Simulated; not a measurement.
A set of 12 reactions (ligand exchange), with CCSD(T)/CBS values in kJ/mol:

```
                                                       reaction      ΔE
`CB(Cl)[SiH2]O` + `CN[SiH2]Cl` → `CN([SiH2]O)[SiH2]Cl` + `CBCl`   -92.8
           `Cl[BH][GaH2]` + `CC(=O)O` → `CC(=O)OBCl` + `[GaH3]`  -114.2
                   `OC#[C][GeH3]` + H₂S → `[SH][GeH3]` + `C#CO`   -19.1
                             `CB(O)S` + CH₃OH → `COB(O)S` + CH₄  -125.9
   `CB(Cl)N([SiH3])[SiH3]` + HCl → `CB(Cl)Cl` + `[SiH3]N[SiH3]`    26.1
                            `CS[Si]N` + HCl → `N[Si]Cl` + CH₃SH   -34.6
                 `C[CH2][Mg][O]C` + H₂S → `C[O][Mg][SH]` + `CC`  -161.9
           `[BH2][SnH2][CH3]` + H₂Se → `[CH3][SnH2][SeH]` + BH₃   -95.0
  `O[SiH2][O][GeH2][OH]` + NH₃ → `[NH2][GeH2][OH]` + `O[SiH2]O`    47.5
                       `B[SiH](N)F` + HCl → `B[SiH](F)Cl` + NH₃   -37.9
             `NC[SiH2]S[SiH3]` + HCl → `NC[SiH2]Cl` + `[SiH3]S`   -33.3
                      `[SbH2][TeH]` + PH₃ → `P[TeH]` + `[SbH3]`    51.0
```

Computed with an electronic-structure code on PBE0-D4/def2-TZVP structures; ΔE is electronic, products minus reactants. CCSD(T)/CBS is the MP2 limit (def2-TZVPP, def2-QZVPP) plus CCSD(T) − MP2 in def2-TZVPP, frozen cores. This one scheme is used for every species. Functionals use def2-TZVPP. B3LYP here is the variant with VWN-RPA as its local correlation; programs differ in this. def2 core potentials past Kr. For Ga, Ge, Mg, Sb, Se, Sn, Te outer-core shells are correlated without core-valence functions, which leaves a few kJ/mol of doubt a bond. Scalar relativity is left out up to krypton. One conformer a species, not always the lowest.

Task: Give the mean, mean absolute and largest difference (level minus CCSD(T)/CBS, kJ/mol) for: PBE-D4, r2SCAN-D4, PBE0-D4, B3LYP-D4, ωB97X-V, B2PLYP, r2SCAN, B3LYP, HF/def2-TZVPP, CCSD/def2-TZVPP, HF/def2-QZVPP, MP2/def2-QZVPP, HF/CBS(def2), CCSD/CBS(def2). (Best estimate.)

Result: The calculation gave: 
| level | mean | mean absolute | largest |
| --- | --- | --- | --- |
| PBE-D4 | 2.9 | 6.7 | 17.2 |
| r2SCAN-D4 | -1.8 | 3.7 | -8.2 |
| PBE0-D4 | 0.7 | 4.2 | 10.7 |
| B3LYP-D4 | -1.5 | 2.5 | -6.1 |
| ωB97X-V | -1.9 | 3.2 | -5.7 |
| B2PLYP | -3.0 | 3.8 | -11.1 |
| r2SCAN | -2.3 | 4.0 | -10.5 |
| B3LYP | -3.4 | 6.0 | -18.3 |
| HF/def2-TZVPP | -10.1 | 11.6 | -23.5 |
| CCSD/def2-TZVPP | -0.6 | 3.6 | 8.4 |
| HF/def2-QZVPP | -10.4 | 12.2 | -24.4 |
| MP2/def2-QZVPP | -1.8 | 3.0 | -8.5 |
| HF/CBS(def2) | -10.4 | 12.3 | -24.5 |
| CCSD/CBS(def2) | -1.1 | 1.4 | -4.3 |

The largest T1 diagnostic in the set is 0.015, for `CC(=O)O` (customary mark 0.02).

CCSD(T)/CBS is a level of theory with its own doubt, and the functionals carry their triple-zeta basis error, so these figures describe this set and don't rank the functionals.

Wall times of runs on species here (2 to 15 atoms): PBE-D4/def2-TZVPP single point (43 runs), 0.2 to 11 s each on 2 to 4 threads, plus one NVIDIA H100 GPU for 3 of the runs; r2SCAN-D4/def2-TZVPP single point (43 runs), 0.45 to 19 s each on 2 to 4 threads, plus one NVIDIA H100 GPU for 3 of the runs; MP2/def2-QZVPP single point (27 runs), 4.7 to 25 s each on 2 to 4 threads, plus one NVIDIA H100 GPU for 4 of the runs; PBE0-D4/def2-TZVP vibrational analysis (38 runs), 1.5 s to 5.3 min each on 2 to 4 threads, plus one NVIDIA H100 GPU for one of the runs. They ran on various AMD EPYC, Arm Neoverse and Intel Xeon processors (where recorded). Some hosts and some GPUs were shared with other jobs. The program was a development build.
